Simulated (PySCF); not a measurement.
# Diatomics of At with the sixth-period p block

CCSD(T) with double-zeta basis sets in PySCF, for the lowest determinant that a PBE0 search found; no spin–orbit coupling. De refers to high-spin ground-configuration atoms.

```
 M     basis  reference, frozen orbitals  state (unpaired electrons)  Re (Å)  ωe (cm⁻¹)  De (eV)
Tl  def2-SVP                      RHF, 8      singlet (closed shell)   2.967        126     3.07
Pb  def2-SVP                      UHF, 8               doublet (π ↑)   2.940        137     2.36
Bi  def2-SVP                      UHF, 8              triplet (π ↑↑)   2.937        140     1.57
At  def2-SVP                      RHF, 8      singlet (closed shell)   2.934        145     1.36
```

The shortest bond is that of At2 (2.934 Å), the longest that of TlAt (2.967 Å). TlAt is bound most strongly (3.07 eV) and At2 least (1.36 eV).

The state changes along the series, so neighbouring rows are not always alike in their bonding.

Correlated steps freeze 8 core orbitals. Correlated levels converge slowly with the basis: in double zeta they bind strong bonds too weakly, by up to about 1 eV, and carry superposition errors of some tenths. Spin–orbit coupling is left out, which matters for elements this heavy, above all for dissociation energies. Where the molecule has an RHF reference, its open-shell atoms are computed with UHF. States were picked by a PBE0 search and need not be the measured ground states.
